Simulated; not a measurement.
Reactions of C₂H₁₀SiSn, SMILES `C[SiH](C)[SnH3]`.

Computed with an electronic-structure code on PBE0-D4/def2-TZVP structures; ΔE is electronic, products minus reactants. CBS: MP2 limit from def2 TZ/QZ plus the TZ coupled-cluster correction, frozen cores. This one scheme is used for every species. Functionals use def2-TZVPP. Elements past krypton have def2 core potentials. For Br, Ge, Sn outer-core shells are correlated without core-valence functions, which leaves a few kJ/mol of doubt a bond. Scalar relativity is left out up to krypton. One conformer a species, not always the lowest.

| reaction | B2PLYP (kJ/mol) |
| --- | --- |
| `C[SiH](C)[SnH3]` + H–F → `C[SiH](F)[SnH3]` + CH₄ | -144 |
| `C[SiH](C)[SnH3]` + `[OH][GeH]` → `C[O][GeH]` + `C[SiH2][SnH3]` | 86 |
| `C[SiH](C)[SnH3]` + `[OH][GeH]([OH])[GeH3]` → `C[SiH2][SnH3]` + `[CH3][Ge]([OH])([OH])[GeH3]` | -6 |
| `C[SiH](C)[SnH3]` + HCl → `C[SiH](Cl)[SnH3]` + CH₄ | -109 |
| `C[SiH](C)[SnH3]` → `[CH3][SnH3]` + `C[SiH]` | 267 |
| `C[SiH](C)[SnH3]` → `C[CH]([SiH3])[SnH3]` | 97 |
| `C[SiH](C)[SnH3]` + HBr → `C[SiH](C)Br` + `[SnH4]` | -85 |
| `C[SiH](C)[SnH3]` + toluene → `[SnH3][c]1ccccc1` + trimethylsilane | 12 |
| `C[SiH](C)[SnH3]` + `OC(F)BCl` → `C[SiH2][SnH3]` + `CC(O)(F)BCl` | 21 |
| `C[SiH](C)[SnH3]` + `CSC` → `CS[CH2][SnH3]` + `C[SiH2]C` | 44 |

(1) Give the CCSD(T)/CBS values in the same order. (An estimate is asked.)

Largest T1 diagnostic: 0.016, for `C[O][GeH]`.

Answers

(1) The program gave: -131, 94, -6, -105, 277, 92, -79, 11, 19, 43 kJ/mol.

Wall-clock times of runs on species here (2 to 15 atoms): PBE0-D4/def2-TZVPP single point (25 runs), 0.15 to 28 s each on 2 to 4 threads, plus one NVIDIA H100 GPU for 5 of the runs; PBE0-D4/def2-TZVP vibrational analysis (18 runs), 1.2 s to 4.1 min each on 2 to 4 threads, plus one NVIDIA H100 GPU for 2 of the runs. They ran on various AMD EPYC, Arm Neoverse and Intel Xeon processors (where recorded). Some hosts and some GPUs were shared, so the times are rough. The program was a development build.
